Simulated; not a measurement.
Results of a calculation; reference values are marked as such.
Neutral ruthenium, configuration [Kr] 4d6 5s1 5p1 (not the ground configuration).

Code: a radial shooting solver on a logarithmic mesh with Libxc functionals. Model: Dirac Kohn-Sham, PBE, spin-unpolarised, spherical densities, finite nucleus; open shells fill j = l - 1/2 first; Fermi nuclear charge, rms radius 4.4809 fm.

Energy parts (hartree):
| part | energy |
|---|---|
| total | -4531.28216 |
| kinetic | 4715.26934 |
| electron-nucleus | -10954.66287 |
| Hartree | 1841.53882 |
| exchange-correlation | -133.42746 |

Orbitals (lengths in bohr, moments of r in powers of bohr):
| orbital | occ. | eigenvalue (hartree) | <r> |
|---|---|---|---|
| 1s1/2 | 2 | -805.9126 | 0.03344 |
| 2s1/2 | 2 | -116.0038 | 0.1453 |
| 2p1/2 | 2 | -107.2023 | 0.1236 |
| 2p3/2 | 4 | -102.3911 | 0.1284 |
| 3s1/2 | 2 | -20.57737 | 0.4024 |
| 3p1/2 | 2 | -17.16297 | 0.3956 |
| 3p3/2 | 4 | -16.34661 | 0.4063 |
| 3d3/2 | 4 | -10.30436 | 0.3821 |
| 3d5/2 | 6 | -10.14530 | 0.3856 |
| 4s1/2 | 2 | -2.97769 | 1.016 |
| 4p1/2 | 2 | -1.95872 | 1.101 |
| 4p3/2 | 4 | -1.83312 | 1.131 |
| 4d3/2 | 4 | -0.33850 | 1.579 |
| 4d5/2 | 2 | -0.32544 | 1.599 |
| 5s1/2 | 1 | -0.22397 | 3.132 |
| 5p1/2 | 1 | -0.07923 | 4.343 |
| 5p3/2 | 0 | -0.07323 | 4.504 |

The highest occupied level is 5p1/2 at -2.156 eV. The electron density at the nucleus is 1.101e+05 e/bohr^3. The density falls to 0.001 e/bohr^3 at r = 4.86 bohr.

Time and hardware: the run behind this took 0.18 s of wall time on one thread of Arm Neoverse N1. The host was shared, so the time is rough.
